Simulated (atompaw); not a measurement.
## Building the PAW (atompaw) potential for Zr (Z = 40) (PBE, scalar-relativistic).

```
Element                 : zirconium (Zr)
Generator               : atompaw 4.2.0.5
Type                    : PAW
Functional              : PBE
Relativity              : scalar-relativistic
Frozen core             : [Ar] 3d10 4s2
Valence charge          : 10
Reference configuration : 4p6 4d2 5s0.5 5p0 (charge +1.5)
Partial waves           : 5s (bound): rc 2.40 bohr; 5s channel at -0.55 Ry: rc 2.40 bohr; 4p (bound): rc 1.80 bohr; 5p (bound, empty): rc 2.25 bohr; 4d (bound): rc 2.00 bohr; 4d channel at -0.4 Ry: rc 2.40 bohr
Local potential         : troulliermartins scheme with l = 3 at 0 Ry, radius 2.35 bohr
Core correction         : smooth core density matched at 1.85 bohr
Augmentation charge     : sinc compensation charge, radius 2.35 bohr; PAW radius 2.40 bohr; waves and projectors: custom polynom gramschmidtortho
```

All-electron outer shells of the reference configuration (PBE, scalar-relativistic, ld1.x):

| shell | level (eV) | outermost node (bohr) | outermost maximum (bohr) |
| --- | --- | --- | --- |
| 4s | -64.95 | 0.55 | 1.08 |
| 4p | -42.90 | 0.56 | 1.17 |
| 4d | -13.53 | 0.58 | 1.57 |
| 5s | -12.92 | 1.46 | 2.93 |
| 5p | -8.90 | 1.67 | 3.57 |

Results:

```json
{
 "Cutoffs needed": "21 Ry and 40 Ry (the cutoffs (Ry, on a coarse ladder) from which the occupation-weighted sum of valence levels, in a spherical-Bessel basis at the reference potential, stays within 10 and 1 mRy of its value at 400 Ry)",
 "Ghost test": "ghost state, extra bound levels that the all-electron valence spectrum of the same l lacks: s at -66.0 eV; a true bound ghost makes a file unfit for plane-wave use (spherical-Bessel basis up to 400 Ry, 20 bohr box)",
 "Lowest eigenvalue of the overlap operator": "0.24 (d channel)",
 "Overlap eigenvalues printed by atompaw (projector basis)": "0.761, 0.786, 2.55, 31.9, 451, 1.01e+08",
 "Share of each valence orbital outside the PAW sphere": "5s 81 %, 4p 4 %, 5p 91 %, 4d 30 %"
}
```

Generation and tests took about 2 s on one core of a shared server CPU.
